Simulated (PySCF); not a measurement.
Levels of Cm⁸⁵⁺ from EOM-EA-GCCSD

Reference: closed-shell Cm⁸⁶⁺, [Ne]; one electron is added. Calculated with PySCF 2.14, two-component X2C-1e with screened spin-orbit coupling, an even-tempered Gaussian basis (16 s from 21 bohr⁻², ratio 2.6; 14 p from 27 bohr⁻², ratio 2.6; 6 d from 28 bohr⁻², ratio 2.8; 3 f from 570 bohr⁻², ratio 2.8); frozen 1s2; the 48 highest virtual spinors dropped; of the others 52 kept and the rest restored at second order. No Breit or QED terms. Binding energies in eV.

```
level  Koopmans
3s1/2   13562.6
3p1/2   13315.1
3p3/2   11970.4
3d3/2   11705.5
3d5/2   11425.6
```

Task: How does correlation move these levels?

Result: 3s1/2: second order 13563.7, EOM-CCSD 13563.7; 3p1/2: second order 13316.3, EOM-CCSD 13316.3; 3p3/2: second order 11971.4, EOM-CCSD 11971.4; 3d3/2: second order 11706.3, EOM-CCSD 11706.3; 3d5/2: second order 11426.3, EOM-CCSD 11426.3.

For comparison, the ionisation energy of Cm⁸⁵⁺ is 13550 ± 220 eV (theoretical estimate listed by NIST; NIST Atomic Spectra Database, ionization energies).

Only part of the computed levels is shown.
